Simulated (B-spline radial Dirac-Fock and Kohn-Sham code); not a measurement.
Energy-loss ionisation edge N5 (4d5/2) of Hs

System: neutral hassium, [Rn] 5f14 6d6 7s2 (predicted ground configuration). The computed values come from an atomic code on a B-spline grid: the first Born approximation with generalised oscillator strengths from a Dirac-Hartree-Slater potential (longitudinal and transverse terms; continuum final states only, so no white lines or fine structure). The edge is taken at 1330.7 eV (orbital energy of the model).

Input of the calculation (task.json; shells as n, l, electrons):

```json
{"items": [{
  "Z": 108,
  "q": 0,
  "cfg": [[1, 0, 2], [2, 0, 2], [2, 1, 6], [3, 0, 2], [3, 1, 6], [3, 2, 10], [4, 0, 2], [4, 1, 6], [4, 2, 10], [4, 3, 14], [5, 0, 2], [5, 1, 6], [5, 2, 10], [5, 3, 14], [6, 0, 2], [6, 1, 6], [6, 2, 6], [7, 0, 2]],
  "A": 269,
  "rrms": 5.9666,
  "do": "eels",
  "beams": [[60, 10], [60, 20], [60, 50], [80, 50], [100, 100], [120, 5], [120, 10], [120, 20], [120, 50], [200, 5], [200, 10], [200, 20], [200, 100], [300, 10]]
}]}
```

Command: `python xray2_run.py task.json out`

Generalised oscillator strength df/dE of the whole subshell in 10⁻³ per eV, against momentum transfer:

```
q (1/a₀)  10 eV above  20 eV above  30 eV above  125 eV above
  0.0400        0.871         1.88         2.26          2.66
  0.0527        0.871         1.88         2.26          2.66
  0.0695        0.871         1.88         2.26          2.66
  0.0916        0.871         1.88         2.26          2.66
   0.121        0.871         1.88         2.25          2.66
   0.159        0.871         1.88         2.25          2.66
   0.210        0.871         1.88         2.25          2.66
   0.277        0.872         1.87         2.25          2.67
   0.365        0.872         1.87         2.24          2.68
   0.481        0.872         1.86         2.24          2.70
   0.634        0.872         1.85         2.22          2.73
   0.836        0.872         1.83         2.19          2.77
    1.10        0.873         1.80         2.15          2.86
    1.45        0.874         1.75         2.08          2.99
    1.91        0.876         1.66         1.96          3.18
    2.52        0.879         1.53         1.78          3.44
    3.33        0.881         1.36         1.54          3.69
    4.39        0.870         1.15         1.25          3.76
    5.78        0.810        0.941        0.982          3.37
    7.62        0.648        0.736        0.760          2.43
    10.0        0.389        0.472        0.501          1.31
    13.2        0.147        0.186        0.201         0.494
    17.5       0.0427       0.0512       0.0544         0.144
    23.0       0.0178       0.0233       0.0252        0.0467
    30.3      0.00274      0.00451      0.00515       0.00787
    40.0     0.000327     0.000462     0.000512      0.000641
```

As q goes to zero the values tend to the optical oscillator strength. At 125 eV above the edge the largest value on this grid is at q = 4.39 per a₀; a free electron at rest would take up the loss of 1456 eV at q = 10.3 per a₀, where the Bethe ridge forms once the loss is well above the edge energy.
